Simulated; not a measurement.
Sr IX, configuration [Ar] 3d10 4s2.

All-electron calculation, scalar-relativistic Kohn-Sham, LB94 model potential, spin-polarised, spherical densities, finite nucleus; Fermi nuclear charge, rms radius 4.224 fm. Program: a radial shooting solver on a logarithmic mesh with Libxc functionals.

Energy parts (eV):
part                   energy
kinetic             88535.077
electron-nucleus  -203600.825
Hartree             31804.149
(The LB94 potential has no energy functional, so no total or exchange-correlation energy is given.)

Orbitals (lengths in bohr, moments of r in powers of bohr):
| orbital | occ. | eigenvalue (eV) | <r^2> |
|---|---|---|---|
| 1s | 2 | -16183.19 | 0.002058 |
| 2s | 2 | -2323.599 | 0.03482 |
| 2p | 6 | -2084.825 | 0.02740 |
| 3s | 2 | -476.6120 | 0.2766 |
| 3p | 6 | -399.2397 | 0.2868 |
| 3d | 10 | -271.1051 | 0.2897 |
| 4s | 2 | -162.6748 | 1.575 |
| 4p | 0 | -140.1893 | 1.821 |
| 4d | 0 | -105.8444 | 2.433 |
| 5s | 0 | -83.7515 | 5.562 |
| 4f | 0 | -75.0872 | 3.458 |

The highest occupied level is 4s at -162.67 eV. Summed over all electrons, <r^2> = 8.559 bohr^2, which gives a Langevin (diamagnetic) susceptibility term of -6.78 x 10^-6 cm^3/mol. The density falls to 0.001 e/bohr^3 at r = 2.32 bohr. The electron density at the nucleus is 6.204e+04 e/bohr^3 (large components only).

Time and hardware: the run behind this took 4.4 s on one thread (processor not recorded).
